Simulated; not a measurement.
One change: `C[CH2][AlH][SiH3]` becomes `[SiH3][AlH][CH2]CCl`.

PBE0-D4/def2-TZVP geometries, multiplicity 1. Each molecule was computed in one conformer, which needn't be the lowest.

```
                                        property  `C[CH2][AlH][SiH3]`
           HOMO–LUMO gap (B3LYP/def2-TZVPP) / eV                 5.08
            HOMO–LUMO gap (PBE0/def2-TZVPP) / eV                 5.46
size of the dipole moment (B3LYP/def2-TZVPP) / D                 1.10
             LUMO energy (B3LYP/def2-TZVPP) / eV                -1.93
           HOMO energy (ωB97M-V/def2-TZVPP) / eV                -9.23
         HOMO–LUMO gap (ωB97M-V/def2-TZVPP) / eV                 9.11
```

(1) What does the change do to each property? (Estimate.)

Answers

(1) Computed: 
```json
{"property": "HOMO–LUMO gap (B3LYP/def2-TZVPP) / eV", "`[SiH3][AlH][CH2]CCl`": "5.10", "shift": "0.02"}
{"property": "HOMO–LUMO gap (PBE0/def2-TZVPP) / eV", "`[SiH3][AlH][CH2]CCl`": "5.50", "shift": "0.04"}
{"property": "size of the dipole moment (B3LYP/def2-TZVPP) / D", "`[SiH3][AlH][CH2]CCl`": "1.80", "shift": "0.70"}
{"property": "LUMO energy (B3LYP/def2-TZVPP) / eV", "`[SiH3][AlH][CH2]CCl`": "-2.24", "shift": "-0.31"}
{"property": "HOMO energy (ωB97M-V/def2-TZVPP) / eV", "`[SiH3][AlH][CH2]CCl`": "-9.57", "shift": "-0.34"}
{"property": "HOMO–LUMO gap (ωB97M-V/def2-TZVPP) / eV", "`[SiH3][AlH][CH2]CCl`": "9.14", "shift": "0.03"}
```

Dipoles are sizes alone; their direction can turn.

B3LYP here is the variant with VWN-RPA as its local correlation; programs differ in this.

Wall times of runs on species here (13 atoms): PBE0-D4/def2-TZVPP single point (2 runs), 4.9 to 5.5 s each; wB97M-V/def2-TZVPP single point (2 runs), 18 to 20 s each; PBE0-D4/def2-TZVP relaxation (2 runs), 36 s to 2.7 min each. They ran on 4 threads of Arm Neoverse N1 or Arm Neoverse V1. The hosts were shared, and the program was a development build.
